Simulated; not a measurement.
Consider the redistribution: `COB(C)N` + `Br[SiH](Br)Br` → `COB(N)Br` + `C[SiH](Br)Br`.

Isolated molecules relaxed with PBE0-D4/def2-TZVP; ΔE leaves out vibrations. CCSD(T)/CBS is the MP2 limit (def2-TZVPP, def2-QZVPP) plus CCSD(T) − MP2 in def2-TZVPP, frozen cores. DFT in def2-TZVPP. B3LYP here is the variant with VWN-RPA as its local correlation; programs differ in this. For Br outer-core shells are correlated without core-valence functions, which leaves a few kJ/mol of doubt a bond. Scalar relativity is left out up to krypton. Each species was taken in one conformer, which may not be the lowest.

`COB(C)N`:

Z-matrix (Å, degrees):
```
C
O 1 1.403
H 1 1.091 2 107.9
H 1 1.095 2 111.9 3 119.1
H 1 1.096 2 111.9 3 -119.1
B 2 1.375 1 121.5 3 179.9
N 6 1.405 2 115.7 1 180.0
C 6 1.577 2 122.6 1 -0.0
H 7 1.005 6 122.2 2 0.0
H 7 1.002 6 123.1 2 -180.0
H 8 1.095 6 111.2 2 59.0
H 8 1.092 6 112.8 2 179.9
H 8 1.095 6 111.2 2 -59.1
```

`Br[SiH](Br)Br`:

Cartesian coordinates in Å:
```
Br -0.282 0.132 2.136
Si 0.087 0.099 -0.031
Br 0.955 -1.836 -0.614
Br -1.795 0.434 -1.118
H 1.035 1.171 -0.373
```

`COB(N)Br`:

Cartesian coordinates in Å:
```
C -0.110 0.711 -1.549
O 0.276 0.625 -0.194
B -0.023 -0.411 0.619
N 0.399 -0.411 1.948
Br -1.053 -1.945 -0.020
H 0.297 -0.120 -2.129
H -1.198 0.709 -1.650
H 0.285 1.649 -1.939
H 0.931 0.351 2.331
H 0.198 -1.159 2.584
```

`C[SiH](Br)Br`:

```xyz
8

C     0.424    0.059   -0.958
Si   -0.184   -0.100    0.782
Br   -1.903   -1.498    0.851
Br   -0.821    1.884    1.538
H     1.274    0.745   -0.994
H     0.740   -0.918   -1.332
H    -0.366    0.444   -1.604
H     0.836   -0.616    1.718
```

```
             level  ΔE (kcal/mol)  difference from CCSD(T)/CBS
         r2SCAN-D4           -1.3                         -0.1
          B3LYP-D4           -0.8                          0.4
           ωB97M-V           -1.2                          0.0
               PBE           -0.7                          0.5
            r2SCAN           -1.3                         -0.1
             B3LYP           -0.9                          0.3
SCS-MP2/def2-TZVPP           -2.0                         -0.8
     HF/def2-QZVPP           -1.8                         -0.6
     MP2/CBS(def2)           -1.3                         -0.1
    CCSD/CBS(def2)           -1.1                          0.1
       CCSD(T)/CBS           -1.2                            0
```

Largest T1 diagnostic among the species: 0.011.

CCSD(T)/CBS has its own doubt, a few kJ/mol and more with outer-core shells, so smaller differences from it don't rank the levels.

Wall times of runs on species here (5 to 13 atoms): PBE0-D4/def2-TZVPP single point (4 runs), 1.8 to 7 s each on 2 to 4 threads; B97M-V/def2-TZVPP single point (3 runs), 4.7 to 17 s each on 4 threads; B3LYP-D4/def2-TZVPP single point (4 runs), 3 to 10 s each on 2 to 4 threads; MP2/def2-QZVPP single point (4 runs), 3.5 to 39 s each on 2 to 4 threads, plus one NVIDIA H100 GPU for one of the runs; PBE0-D4/def2-TZVP relaxation (4 runs), 20 to 42 s each on 2 to 4 threads, plus one NVIDIA H100 GPU for one of the runs; PBE0-D4/def2-TZVP vibrational analysis (3 runs), 90 s to 4.1 min each on 4 threads. They ran on AMD EPYC 7R13 or Intel Xeon Platinum 8488C (where recorded). Some hosts and some GPUs were shared, and the program was a development build.
